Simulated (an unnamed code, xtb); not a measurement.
One start relaxed at several levels (xtb for GFN2-xTB, else the unnamed code in def2-TZVPD; the unnamed code runs restricted): [Al(OH)4]− (intended: SMILES [OH][Al-]([OH])([OH])[OH]), torsions set: O2-Al1-O4-H5 = 120 deg, O2-Al1-O6-H7 = 0 deg.

```xyz
9

Al     0.0714    -0.0096     0.0840
O      0.1915     0.6995    -1.5129
H     -0.0997     0.2187    -2.2752
O      0.4276     1.2723     1.2157
H     -0.2425     1.5023     1.8437
O     -1.5358    -0.6817     0.2542
H     -2.1350    -0.6019    -0.4767
O      1.2070    -1.3114     0.3615
H      2.1158    -1.0884     0.5056
```
Charge -1, spin multiplicity 1.

Bonds are judged by distance (1.2 times the sum of covalent radii, 1.32 for bridging hydrogen, 1.5 where pieces are held stiffly; atoms across a flat four-ring of two O, N, S or halogen bridges, and doubly bridged s-block atoms, are not joined).

| level | first stationary point | lowering from it (kcal/mol) | final structure | point group | Al–O bonds (Å) | O–H bonds (Å) | lowest mode (cm⁻¹) | rough cost (core-s, shared machine) |
|---|---|---|---|---|---|---|---|---|
| GFN2-xTB | minimum | 0.0 | same bonds | D2 | 1.749 | 0.947 | 149 | - |
| PBE | minimum | 0.0 | same bonds | S4 | 1.791 | 0.969 | 127 | 300 |
| PBE0 | minimum | 0.0 | same bonds | S4 | 1.772 | 0.957 | 128 | 600 |
